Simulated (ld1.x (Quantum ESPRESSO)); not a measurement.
## Pseudopotential generation for europium: TM, PBEsol, fully relativistic.

ld1.x (Quantum ESPRESSO) 7.5 was run on this input:

```
&input
   title='Eu', zed=63., rel=2, dft='PBESOL', iswitch=3,
   config='[Xe] 4f6 5d1 6s2 6p0', rel_dist='average',
   nld=7, rlderiv=3.85, eminld=-6.0, emaxld=5.0, deld=0.02
 /
 &inputp
   pseudotype=2, tm=.true., lloc=-1, rcloc=2.00,
   nlcc=.false.,
   file_pseudopw='Eu.UPF', file_wfcaegen='ae.wfc', file_wfcncgen='nc.wfc', file_beta='beta', file_chi='chi'
 /
4
5S  1  0   2.00   0.00  2.15  2.15  0.0
5P  2  1   6.00   0.00  2.00  2.00  0.0
5D  3  2   1.00   0.00  3.55  3.55  0.0
4F  4  3   6.00   0.00  1.55  1.55  0.0
 &test
   configts(1)='4f6 5s2 5p6 5d1 6s2 6p0'
 /
```

Command:

```bash
ld1.x < Eu.in > Eu.out
```

The program printed (shortened: banner, matrices, multipoles, cross overlaps and the repeated all-electron block are left out):

```
Program LD1 v.7.5
     --------------------------- All-electron run ----------------------------

     Eu
     dirac relativistic calculation

     atomic number is 63.00
     dft =PBESOL   lsd =0 sic =0 latt =0  beta=0.20 tr2=1.0E-14
     Exchange-correlation= PBESOL
                           (   1   4  10   8   0   0   0)
     mesh =1261 r(mesh) = 100.16965 a.u. xmin = -7.00 dx = 0.01250
     1 Ry =  13.60569312 eV, c = 137.03599908

     n l j   nl                  e(Ry)          e(Ha)          e(eV)
     Spin orbit split results
     1 0 0.5 1S 1( 2.00)     -3550.5525     -1775.2762    -48307.7271
     2 0 0.5 2S 1( 2.00)      -583.1996      -291.5998     -7934.8350
     2 1 0.5 2P 1( 2.00)      -553.3267      -276.6633     -7528.3930
     2 1 1.5 2P 1( 4.00)      -505.7298      -252.8649     -6880.8048
     3 0 0.5 3S 1( 2.00)      -128.7650       -64.3825     -1751.9372
     3 1 0.5 3P 1( 2.00)      -115.8661       -57.9330     -1576.4380
     3 1 1.5 3P 1( 4.00)      -106.1669       -53.0834     -1444.4740
     4 0 0.5 4S 1( 2.00)       -25.9601       -12.9800      -353.2051
     4 1 0.5 4P 1( 2.00)       -20.9760       -10.4880      -285.3927
     4 1 1.5 4P 1( 4.00)       -18.8217        -9.4109      -256.0828
     3 2 1.5 3D 1( 4.00)       -83.8366       -41.9183     -1140.6557
     3 2 2.5 3D 1( 6.00)       -81.7261       -40.8630     -1111.9402
     5 0 0.5 5S 1( 2.00)        -3.5404        -1.7702       -48.1696
     5 1 0.5 5P 1( 2.00)        -2.1684        -1.0842       -29.5023
     5 1 1.5 5P 1( 4.00)        -1.8689        -0.9344       -25.4277
     4 2 1.5 4D 1( 4.00)       -10.6118        -5.3059      -144.3810
     4 2 2.5 4D 1( 6.00)       -10.2236        -5.1118      -139.0996
     4 3 2.5 4F 1( 2.57)        -0.6440        -0.3220        -8.7627
     4 3 3.5 4F 1( 3.43)        -0.5946        -0.2973        -8.0900
     5 2 1.5 5D 1( 0.40)        -0.2070        -0.1035        -2.8170
     5 2 2.5 5D 1( 0.60)        -0.1880        -0.0940        -2.5577
     6 0 0.5 6S 1( 2.00)        -0.3001        -0.1500        -4.0827
     6 1 0.5 6P 1( 0.00)        -0.1093        -0.0546        -1.4870
     6 1 1.5 6P 1( 0.00)        -0.0918        -0.0459        -1.2493
     Averaged results
     1 0     1S 1( 2.00)     -3550.5525     -1775.2762    -48307.7271
     2 0     2S 1( 2.00)      -583.1996      -291.5998     -7934.8350
     2 1     2P 1( 6.00)      -521.5954      -260.7977     -7096.6675
     3 0     3S 1( 2.00)      -128.7650       -64.3825     -1751.9372
     3 1     3P 1( 6.00)      -109.3999       -54.7000     -1488.4620
     4 0     4S 1( 2.00)       -25.9601       -12.9800      -353.2051
     4 1     4P 1( 6.00)       -19.5398        -9.7699      -265.8527
     3 2     3D 1(10.00)       -82.5703       -41.2852     -1123.4264
     5 0     5S 1( 2.00)        -3.5404        -1.7702       -48.1696
     5 1     5P 1( 6.00)        -1.9687        -0.9844       -26.7859
     4 2     4D 1(10.00)       -10.3789        -5.1895      -141.2121
     4 3     4F 1( 6.00)        -0.6158        -0.3079        -8.3783
     5 2     5D 1( 1.00)        -0.1956        -0.0978        -2.6614
     6 0     6S 1( 2.00)        -0.3001        -0.1500        -4.0827
     6 1     6P 1( 0.00)        -0.0976        -0.0488        -1.3285

     final scf error:  7.9E-15 reached in  30 iterations

     Etot =  -21696.543132 Ry,  -10848.271566 Ha, -295196.507678 eV

     Ekin =   23593.327394 Ry,   11796.663697 Ha,  321003.572274 eV
     Encl =  -53226.392532 Ry,  -26613.196266 Ha, -724181.962833 eV
     Eh   =    8414.601853 Ry,    4207.300926 Ha,  114486.490559 eV
     Exc  =    -478.079846 Ry,    -239.039923 Ha,   -6504.607678 eV

     normalization and overlap integrals

     s(1S/1S) =  1.000000  <r> =   0.0223  <r2> =    0.0007  r(max) =   0.0142
     s(2S/2S) =  1.000000  <r> =   0.0946  <r2> =    0.0106  r(max) =   0.0806
     s(2P/2P) =  1.000000  <r> =   0.0791  <r2> =    0.0077  r(max) =   0.0612
     s(2P/2P) =  1.000000  <r> =   0.0858  <r2> =    0.0090  r(max) =   0.0668
     s(3S/3S) =  1.000000  <r> =   0.2493  <r2> =    0.0711  r(max) =   0.2304
     s(3P/3P) =  1.000000  <r> =   0.2389  <r2> =    0.0664  r(max) =   0.2164
     s(3P/3P) =  1.000000  <r> =   0.2518  <r2> =    0.0735  r(max) =   0.2275
     s(4S/4S) =  1.000000  <r> =   0.5654  <r2> =    0.3610  r(max) =   0.5256
     s(4P/4P) =  1.000000  <r> =   0.5782  <r2> =    0.3806  r(max) =   0.5323
     s(4P/4P) =  1.000000  <r> =   0.6074  <r2> =    0.4197  r(max) =   0.5595
     s(3D/3D) =  1.000000  <r> =   0.2236  <r2> =    0.0589  r(max) =   0.1817
     s(3D/3D) =  1.000000  <r> =   0.2277  <r2> =    0.0609  r(max) =   0.1863
     s(5S/5S) =  1.000000  <r> =   1.3596  <r2> =    2.0795  r(max) =   1.2145
     s(5P/5P) =  1.000000  <r> =   1.5252  <r2> =    2.6420  r(max) =   1.3256
     s(5P/5P) =  1.000000  <r> =   1.6195  <r2> =    2.9821  r(max) =   1.4111
     s(4D/4D) =  1.000000  <r> =   0.6456  <r2> =    0.4837  r(max) =   0.5666
     s(4D/4D) =  1.000000  <r> =   0.6559  <r2> =    0.4991  r(max) =   0.5737
     s(4F/4F) =  1.000000  <r> =   0.8874  <r2> =    1.0365  r(max) =   0.5809
     s(4F/4F) =  1.000000  <r> =   0.9000  <r2> =    1.0703  r(max) =   0.5882
     s(5D/5D) =  1.000000  <r> =   2.7888  <r2> =    9.5771  r(max) =   1.9530
     s(5D/5D) =  1.000000  <r> =   2.8867  <r2> =   10.2874  r(max) =   2.0024
     s(6S/6S) =  1.000000  <r> =   4.0256  <r2> =   18.3941  r(max) =   3.4276
     s(6P/6P) =  1.000000  <r> =   5.3684  <r2> =   33.2496  r(max) =   4.4011
     s(6P/6P) =  1.000000  <r> =   5.7260  <r2> =   37.8665  r(max) =   4.6850

     ------------------------ End of All-electron run ------------------------

     --------------------- Generating NC pseudopotential ---------------------

      Generating local potential from pseudized AE potential:
      Matching radius rcloc =   2.0000

      Local pseudo, rcloc= 1.978 Estimated cut-off energy=     6.41 Ry

     Fully relativistic calculation: |psi|^2

     Wfc 5S LC norm =  0.99973849 SC norm =  0.00026151 missing  0.00000000

     Wfc 5P LC norm =  0.99979221 SC norm =  0.00020778 missing  0.00000001

     Wfc 5P LC norm =  0.99981456 SC norm =  0.00018542 missing  0.00000003

     Wfc 5D LC norm =  0.99993324 SC norm =  0.00006674 missing  0.00000001

     Wfc 5D LC norm =  0.99993753 SC norm =  0.00006085 missing  0.00000162

     Wfc 4F LC norm =  0.99949530 SC norm =  0.00050470 missing  0.00000000

     Wfc 4F LC norm =  0.99950464 SC norm =  0.00049535 missing  0.00000002

      Wfc   5S  rcut= 2.132  Using Troullier-Martins method

      Wfc   5P  rcut= 1.978  Using Troullier-Martins method

      Wfc   5P  rcut= 1.978  Using Troullier-Martins method

      Wfc   5D  rcut= 3.514  Using Troullier-Martins method

      Wfc   5D  rcut= 3.514  Using Troullier-Martins method

      Wfc   4F  rcut= 1.540  Using Troullier-Martins method

      Wfc   4F  rcut= 1.540  Using Troullier-Martins method

     ------------------- End of pseudopotential generation -------------------

     Computing logarithmic derivative in   3.85988

       Warning: n=4, l=3 expected 0 nodes, found 1
       Setting wfc to zero for this iteration
       (This warning will only be printed once per wavefunction)

     Message from routine run_pseudo:
     Warning: convergence not achieved
     Computing logarithmic derivative in   3.85988
     Computing the partial wave expansion
     R is outside the sphere for l=    0 j= 0.50
     R is outside the sphere for l=    1 j= 0.50
     R is outside the sphere for l=    1 j= 1.50
     R is outside the sphere for l=    2 j= 1.50
     R is outside the sphere for l=    2 j= 2.50
     R is outside the sphere for l=    3 j= 2.50
     R is outside the sphere for l=    3 j= 3.50

     ---------------------- Testing the pseudopotential ----------------------

     Eu
     dirac relativistic calculation

     atomic number is 63.00   valence charge is 17.00
     dft =PBESOL   lsd =0 sic =0 latt =0  beta=0.20 tr2=1.0E-14
     mesh =1261 r(mesh) = 100.16965 xmin = -7.00 dx = 0.01250

     n l  j  nl             e AE (Ry)       e PS (Ry)    De AE-PS (Ry)
     4 3 2.5 4F   1( 2.57)       -0.64405       -0.64404       -0.00001
     4 3 3.5 4F   1( 3.43)       -0.59460       -0.59461        0.00001
     1 0 0.5 5S   1( 2.00)       -3.54040       -3.54040       -0.00000
     2 1 0.5 5P   1( 2.00)       -2.16838       -2.16838        0.00000
     2 1 1.5 5P   1( 4.00)       -1.86890       -1.86891        0.00001
     3 2 1.5 5D   1( 0.40)       -0.20705       -0.20704       -0.00000
     3 2 2.5 5D   1( 0.60)       -0.18799       -0.18799        0.00000
     2 0 0.5 6S   1( 2.00)       -0.30007       -0.31767        0.01760  !
     3 1 0.5 6P   1( 0.00)       -0.10929       -0.10972        0.00043
     3 1 1.5 6P   1( 0.00)       -0.09182       -0.09251        0.00068

     eps = 2.1E-13  iter =201

     Etot =  -21696.543132 Ry,  -10848.271566 Ha, -295196.507678 eV
     Etotps =  -186.816060 Ry,     -93.408030 Ha,   -2541.761986 eV

     Ekin =     166.867676 Ry,      83.433838 Ha,    2270.350394 eV
     Encl =    -413.555601 Ry,    -206.777800 Ha,   -5626.710590 eV
     Ehrt =     169.533797 Ry,      84.766899 Ha,    2306.624818 eV
     Ecxc =     -19.894365 Ry,      -9.947183 Ha,    -270.676629 eV
     Epseu=     -89.767568 Ry,     -44.883784 Ha,   -1221.349979 eV

     ---------------------- End of pseudopotential test ----------------------
```

Generation and configuration tests took about 11 s on one core of a shared server CPU.
